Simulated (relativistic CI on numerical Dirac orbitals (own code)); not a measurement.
## Slater and spin-orbit integrals, Lv LXXXII

Method of calculation: Dirac-Coulomb-Breit CI, KLI orbitals optimised for each configuration, model QED (radiative potential, 1s self-energy scaled to tabulated hydrogen-like ionisation energies up to Z = 110 and extrapolated), unscaled Slater integrals (own radial code, finite nucleus).

Slater integrals F^k, G^k are unscaled and averaged over j, outside the closed core [Ar] 3d10; ζ comes from projecting the Hamiltonian with its Breit term on Σ l·s of the shell.

- 4s2 4p5: ζ(4p) = 6.2556e+06 cm⁻¹; <r>(4p) = 0.2156, <r^2>(4p) = 0.0533 (bohr units).
- 4s2 4p4 4d: F^2(4p,4p) = 452600, ζ(4p) = 6.2604e+06, F^2(4p,4d) = 448350, G^1(4p,4d) = 541630, G^3(4p,4d) = 347390, ζ(4d) = 638530 cm⁻¹; <r>(4p) = 0.2156, <r^2>(4p) = 0.0533, <r>(4d) = 0.2184, <r^2>(4d) = 0.05481 (bohr units).
- 4s2 4p4 4f: F^2(4p,4p) = 452460, ζ(4p) = 6.252e+06, F^2(4p,4f) = 467160, G^2(4p,4f) = 346460, G^4(4p,4f) = 259920, ζ(4f) = 146830 cm⁻¹; <r>(4p) = 0.2157, <r^2>(4p) = 0.05334, <r>(4f) = 0.1981, <r^2>(4f) = 0.04406 (bohr units).

Averages of the first 10 configurations, taken without configuration mixing, which lowers the lowest level and can move excited configurations by several eV; other configurations of the list can lie among them:

```csv
Configuration,Parity,States,Average energy above the lowest level (eV)
4s2 4p5,odd,6,388.7
4s2 4p4 4d,even,150,1219.4
4s 4p6,even,2,1415.1
4s2 4p4 4f,odd,210,1693.5
4s 4p5 4d,odd,120,2237.3
4s 4p5 4f,even,168,2711.3
4s2 4p3 4d 4f,even,2800,2525.8
4s 4p4 4d2,even,1350,3065.6
4p6 4d,even,10,3275.7
4s2 4p4 5s,even,30,2868.6
```

Timing: the calculation behind this took 2.7 s of wall time on one thread of Arm Neoverse N1. The host was shared with other jobs, which can slow a run.
